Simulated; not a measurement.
The numbers below are computed, except where a source is named.
Species: neutral dubnium. Configuration: [Rn] 5f10 6d7 7s2 (not the ground configuration). Code: a radial shooting solver on a logarithmic mesh with Libxc functionals. Model: Dirac Kohn-Sham, PBE, spin-unpolarised, spherical densities, finite nucleus; open shells are shared between the two j in proportion to 2j + 1; Fermi nuclear charge, rms radius 5.96 fm (estimated from 0.836 A^(1/3) + 0.57 fm).

Radial electron density D(r) = 4 pi r^2 rho(r):

| r (bohr) | D(r) (e/bohr) |
|---|---|
| 0.0006515 | 29.88 |
| 0.0008901 | 43.02 |
| 0.001226 | 61.06 |
| 0.001675 | 83.47 |
| 0.002288 | 110.0 |
| 0.003125 | 138.2 |
| 0.00427 | 163.0 |
| 0.00588 | 177.6 |
| 0.008033 | 175.9 |
| 0.01097 | 162.0 |
| 0.01499 | 152.6 |
| 0.02048 | 167.8 |
| 0.02821 | 200.8 |
| 0.03853 | 206.6 |
| 0.05264 | 178.1 |
| 0.07192 | 182.4 |
| 0.09904 | 210.3 |
| 0.1353 | 166.0 |
| 0.1848 | 143.4 |
| 0.2525 | 157.6 |
| 0.345 | 93.09 |
| 0.4751 | 60.79 |
| 0.6491 | 53.37 |
| 0.8867 | 30.87 |
| 1.211 | 17.63 |
| 1.655 | 9.387 |
| 2.279 | 4.396 |
| 3.114 | 1.752 |
| 4.254 | 0.4450 |
| 5.811 | 0.05907 |
| 7.939 | 0.003199 |

D(r) has 4 maxima, at r = 0.00663, 0.0345, 0.0975, 0.235 bohr, and minima at 0.0149, 0.0603, 0.169 bohr, inside which lie 2.17, 10.68, 30.18 electrons.

The calculation behind this took 0.27 s (wall time) on one thread (processor not recorded).
